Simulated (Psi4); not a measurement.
C4H10N (SMILES CC(C)(C)[NH]), doublet, geometry from GFN2-xTB; CAM-B3LYP/3-21G in Psi4 1.11.

Here is a job for Psi4.
```
memory 2 GB

molecule mol {
0 2
  C     0.190152    1.210247   -0.903000
  C     0.032423    0.042084    0.081521
  C     0.525505   -1.264212   -0.615434
  C    -1.446349   -0.163961    0.454907
  N     0.773886    0.156890    1.262454
  H    -0.401783    1.040118   -1.799228
  H    -0.145686    2.134156   -0.435420
  H     1.233047    1.329205   -1.193558
  H     0.431501   -2.099784    0.071159
  H    -0.080138   -1.443924   -1.499529
  H     1.568251   -1.159588   -0.903888
  H    -1.527983   -0.958470    1.190197
  H    -1.842048    0.749692    0.890919
  H    -2.029092   -0.420899   -0.425610
  H     1.566350    0.786318    1.159818
}

set basis 3-21g
set reference uks
set cholesky_tolerance 1e-6
set scf_type cd

energy('cam-b3lyp')
print_variables()
```

It wrote (shortened):

```
   => Loading Basis Set <=

    Name: 3-21G
    Role: ORBITAL
    Keyword: BASIS

Traceback (most recent call last):
  File "psi4", line 375, in <module>
  File "<string>", line 38, in <module>
  File "site-packages/psi4/driver/driver.py", line 533, in energy
  File "site-packages/psi4/driver/procrouting/proc.py", line 2760, in run_scf
  File "site-packages/psi4/driver/procrouting/proc.py", line 1939, in scf_helper
  File "site-packages/psi4/driver/procrouting/proc.py", line 1433, in scf_wavefunction_factory
  File "site-packages/psi4/driver/procrouting/proc.py", line 1397, in build_functional_and_disp
  File "site-packages/psi4/driver/procrouting/dft/superfunctionals.py", line 135, in build_superfunctional

psi4.driver.p4util.exceptions.ValidationError: SCF: SCF_TYPE (CD) not supported for range-separated functionals, plese use SCF_TYPE = 'DF' to automatically select the correct JK build.

Printing out the relevant lines from the Psithon --> Python processed input file:
    core.IO.set_default_namespace("mol")
    core.set_global_option("BASIS", "3-21g")
    core.set_global_option("REFERENCE", "uks")
    core.set_global_option("CHOLESKY_TOLERANCE", 1e-6)
    core.set_global_option("SCF_TYPE", "cd")
--> energy('cam-b3lyp')
    print_variables()

!----------------------------------------------------------------------------------!
!                                                                                  !
!  SCF: SCF_TYPE (CD) not supported for range-separated functionals, plese use     !
!     SCF_TYPE = 'DF' to automatically select the correct JK build.                !
!                                                                                  !
!----------------------------------------------------------------------------------!
```

The input was rejected before any calculation.
